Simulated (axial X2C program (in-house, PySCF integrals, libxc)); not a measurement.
## How long does NaAt⁺ take?

A bond scan computed with an in-house all-electron X2C program for linear molecules (integrals from PySCF). Basis: At dyall-cv3z [12s14p10d5f1g], Na dyall-cv3z [9s8p5d2f] (cores contracted in-house).

Input:
```json
{"zs": [85, 11], "q": 1, "bas": ["dyall-cv3z", "dyall-cv3z"], "levels": ["PBE0", "HF", "r2SCAN0"], "cc": true, "r0": 3.02, "thr": -1.0, "nmax": 90, "npts": 10, "nst": 2, "ntry": 6}
```
```bash
python so2c.py task.json out
```

Keys: zs atomic numbers; q charge; bas basis sets; levels methods; cc coupled cluster on or off; r0 starting distance in Å; thr threshold in hartree for freezing inner shells (an s shell follows its p shell); nmax most natural virtual spinors; npts points on the curve; nst determinants followed; ntry starts of the search. HF also brings MP2.

Hardware: 1 thread of Arm Neoverse V1, with other jobs on the host.

Wall time of one point of each curve, integrals apart:

```json
{"Hamiltonian": "spin-free", "level": "PBE0", "points": "10", "seconds a point": "0.56"}
{"Hamiltonian": "spin-free", "level": "HF", "points": "10", "seconds a point": "0.42"}
{"Hamiltonian": "spin-free", "level": "CCSD(T) (7 electrons, 61 virtuals)", "points": "7", "seconds a point": "1.3"}
{"Hamiltonian": "spin-free", "level": "r2SCAN0", "points": "10", "seconds a point": "0.9"}
{"Hamiltonian": "2c", "level": "PBE0", "points": "10", "seconds a point": "0.88"}
{"Hamiltonian": "2c", "level": "HF", "points": "10", "seconds a point": "0.79"}
{"Hamiltonian": "2c", "level": "CCSD(T) (7 electrons, 62 virtuals)", "points": "7", "seconds a point": "1.8"}
{"Hamiltonian": "2c", "level": "r2SCAN0", "points": "10", "seconds a point": "1.2"}
```

The rest:

Search with its distance optimisation 42 s, atoms 16 s, whole task 140 s. Coupled cluster runs on the points near the minimum only. The program drops outer points, and coupled cluster, when its time limit (not in the input) nears; MP2, further determinants and curves that did not converge are not in the table.
